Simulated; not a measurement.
Compare A (`NB1BC1`) with its isomer B (`BBC=N`).

Program: an electronic-structure code. Geometries: PBE0-D4/def2-TZVP. ΔE: electronic, gas phase. CBS: MP2 limit from def2 TZ/QZ plus the TZ coupled-cluster correction, frozen cores. Functionals use def2-TZVPP. B3LYP here is the variant with VWN-RPA as its local correlation; programs differ in this. One conformer a species, not always the lowest.

Question: Which is lower in electronic energy at CCSD(T)/CBS, and by how much? (Estimate.)

Answer: The calculation gave: A, by 34.4 kcal/mol.

Question: Give E(B) − E(A) in kcal/mol with BLYP-D4, PBE0-D4, B2PLYP, MP2/def2-TZVPP, ωB97M-V, CCSD(T)/def2-TZVPP, B3LYP. (An estimate is asked.)

Answer: the program gave: BLYP-D4 29.3, PBE0-D4 37.6, B2PLYP 32.8, MP2/def2-TZVPP 37.8, ωB97M-V 36.4, CCSD(T)/def2-TZVPP 32.8, B3LYP 31.3. None reverses the order clearly.

Question: Does the order hold for the free energy at 298.15 K (harmonic terms from PBE0-D4)? (Best estimate.)

Answer: Computed: Yes: G(B) − G(A) = +30.0 kcal/mol, for one conformer each.

Largest T1 diagnostic: 0.015.

At CCSD(T), def2-SVP lies −1.9 kcal/mol from the extrapolated value and def2-TZVPP −1.5 kcal/mol. Leaving LDA and LC-ωPBE aside and taking each functional with its dispersion term where it has one, the values, not all of them listed here, spread over 8.7 kcal/mol, from BLYP-D4 to PBE-QIDH. LDA lies +10.2 kcal/mol from PBE without D4.

Wall-clock times of runs on species here (9 atoms): BLYP-D4/def2-TZVPP single point (2 runs), 2.1 to 3.4 s each; CCSD(T)/def2-SVP single point (2 runs), 2.5 to 4.5 s each; wB97M-V/def2-TZVPP single point (2 runs), 10 to 16 s each; PBE0-D4/def2-TZVP vibrational analysis (2 runs), 94 s to 2.7 min each. They ran on 2 threads of Arm Neoverse N1 or Arm Neoverse V1. The hosts were shared with other jobs. The program was a development build.
